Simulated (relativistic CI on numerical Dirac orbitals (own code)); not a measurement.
What each ingredient does to the levels of Sg38+

Base calculation: Dirac-Coulomb-Breit CI, separate exchange-only KLI orbitals for each configuration, a model potential for QED, unscaled Slater integrals.

Configuration list (outside the closed core [Kr] 4d10 4f14): 5s2.5p6, 5s2.5p5.5d, 5s2.5p5.5f, 5s.5p6.5d, 5s2.5p5.5g, 5s.5p6.5f, 5s2.5p5.6s, 5s.5p6.5g, 5p6.5d2, 5p5.5d3, 5p5.5d2.5f, 5p5.5d2.5g, 5p5.5d2.6s. Double excitations out of closed p, d and f shells are left out; levels of such configurations are missing from the list, as are those of other unlisted configurations, and high levels can miss mixing partners.

Variants: (1) valence Slater integrals scaled by 0.9; (2) Breit term removed; (3) only the first 3 configurations. Shifts of the energy above 5s2.5p6 1S_0, in eV, for the lowest level and the first level of each name with at least 55 % of one term (blank where a level changes its place among those of its configuration and J or its character, or is not in the variant):

```
           Level     Base    Δ(1)    Δ(2)    Δ(3)
    5s2.5p6 1S_0    0.000   0.000   0.000   0.000
5s2.5p5.5d 3P°_0  141.240  +0.736  +0.366  -0.020
5s2.5p5.5d 3P°_1  145.723  +0.390  +0.407  -0.021
5s2.5p5.5d 3F°_3  147.502  +0.128  +0.416  +0.164
5s2.5p5.5d 3F°_4  174.414  +0.444  +0.887  +0.275
5s2.5p5.5d 3D°_3  180.814  -0.221  +0.858  +0.001
5s2.5p5.5d 1P°_1  196.043  -1.690  +0.853  +0.010
5s2.5p5.5d 3F°_2  322.584  +0.363  +2.229  +0.377
 5s2.5p5.5f 3D_1  360.892  +0.879  +1.216  +2.158
 5s2.5p5.5f 3D_2  365.434  +0.476  +1.277  +1.344
 5s2.5p5.5f 3G_4  367.033  +0.096  +1.277  +0.129
 5s2.5p5.5f 3G_5  372.697  +0.308  +1.513  +0.179
 5s2.5p5.5f 3F_4  378.175  -0.251  +1.484  +0.026
 5s2.5p5.5f 1D_2  381.221  -0.626  +1.432  +0.308
5s2.5p5.6s 3P°_2  433.531  +0.058  +0.585        
  5s.5p6.5d 3D_1  433.703  -0.141  +0.979        
  5s.5p6.5d 3D_2  435.457  -0.190  +1.006        
5s2.5p5.6s 1P°_1  435.541  -0.148  +0.605        
  5s.5p6.5d 3D_3  461.615  +0.254  +1.473        
  5s.5p6.5d 1D_2  467.545  -0.402  +1.431        
 5s2.5p5.5f 3G_3  543.674  +0.189  +3.088  +0.216
5s2.5p5.5g 3F°_2  549.945  +0.565  +1.577
```

At this charge energies of transitions that change n are usually good to better than 1 %, and those within a shell (Δn = 0) to a few per cent.

Ionisation energy from the two ground configurations alone: base 1451.92 eV; Breit term removed 1453.46 eV.

LS names give the leading component of a level, which can be under half, so a name can repeat, a term be missing and a line seem to break the LS rules.

Run times: 4 timed runs behind this took 0.17 to 1 s of wall time each, on one thread of Intel Xeon 6975P-C (Granite Rapids). The hosts were shared, so the times are rough.
